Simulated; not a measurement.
All-electron atom: neutral meitnerium in [Rn] 5f14 6d7 7s2 (a chosen configuration; the ground configuration is not known).

Method: Dirac Kohn-Sham, PBE, spin-unpolarised, spherical densities, finite nucleus; open shells fill j = l - 1/2 first; Fermi nuclear charge, rms radius 6.02 fm (estimated from 0.836 A^(1/3) + 0.57 fm); computed with a radial shooting solver on a logarithmic mesh with Libxc functionals.

Energy parts (eV):
total: -1195950.50
kinetic: 1656999.61
electron-nucleus: -3265731.02
Hartree: 430877.86
exchange-correlation: -18096.95

Orbitals (lengths in bohr, moments of r in powers of bohr; r(90%) holds 90 % of the orbital's charge):
orbital,occ.,eigenvalue (eV),r(90%),<r>,<r^4>,<r^2>
1s1/2,2,-177781.2,0.0196,0.01035,7.436e-08,0.0001552
2s1/2,2,-35635.89,0.0684,0.04245,9.092e-06,0.002214
2p1/2,2,-34682.15,0.0579,0.03319,4.808e-06,0.001442
2p3/2,4,-25386.23,0.0751,0.04605,0.00001328,0.002591
3s1/2,2,-9466.428,0.167,0.1121,0.0003261,0.01456
3p1/2,2,-9001.903,0.159,0.1038,0.0002646,0.01276
3p3/2,4,-6768.929,0.190,0.1267,0.0005503,0.01873
3d3/2,4,-6038.173,0.168,0.1082,0.0003331,0.01375
3d5/2,6,-5643.386,0.177,0.1145,0.0004025,0.01528
4s1/2,2,-2654.481,0.345,0.2407,0.006167,0.06565
4p1/2,2,-2429.072,0.343,0.2364,0.005975,0.06387
4p3/2,4,-1800.192,0.402,0.2786,0.01125,0.08822
4d3/2,4,-1447.893,0.399,0.2703,0.01078,0.08420
4d5/2,6,-1343.354,0.415,0.2818,0.01260,0.09123
4f5/2,6,-880.1875,0.399,0.2615,0.01059,0.07904
4f7/2,8,-849.7984,0.406,0.2669,0.01139,0.08216
5s1/2,2,-663.3965,0.675,0.4794,0.09201,0.2573
5p1/2,2,-564.3883,0.693,0.4885,0.1016,0.2684
5p3/2,4,-388.8011,0.812,0.5731,0.1919,0.3687
5d3/2,4,-244.2723,0.882,0.6109,0.2638,0.4232
5d5/2,6,-219.0293,0.920,0.6372,0.3125,0.4602
6s1/2,2,-110.5330,1.42,1.003,1.780,1.122
6p1/2,2,-76.6881,1.54,1.082,2.500,1.312
5f5/2,6,-51.4829,1.17,0.7681,0.8346,0.6916
5f7/2,8,-46.5722,1.20,0.7877,0.9332,0.7283
6p3/2,4,-43.3324,1.91,1.330,5.888,1.989
7s1/2,2,-7.9911,4.00,2.709,111.5,8.348
6d3/2,4,-7.0461,2.93,1.899,34.33,4.259
6d5/2,3,-4.8729,3.27,2.090,54.62,5.222

The highest occupied level is 6d5/2 at -4.873 eV. The electron density at the nucleus is 2.675e+07 e/bohr^3. The density falls to 0.001 e/bohr^3 at r = 4.55 bohr. Summed over all electrons, <r^2> = 82.10 bohr^2, which gives a Langevin (diamagnetic) susceptibility term of -65 x 10^-6 cm^3/mol.

Time and hardware: the run behind this needed 0.28 s on one thread (processor not recorded).
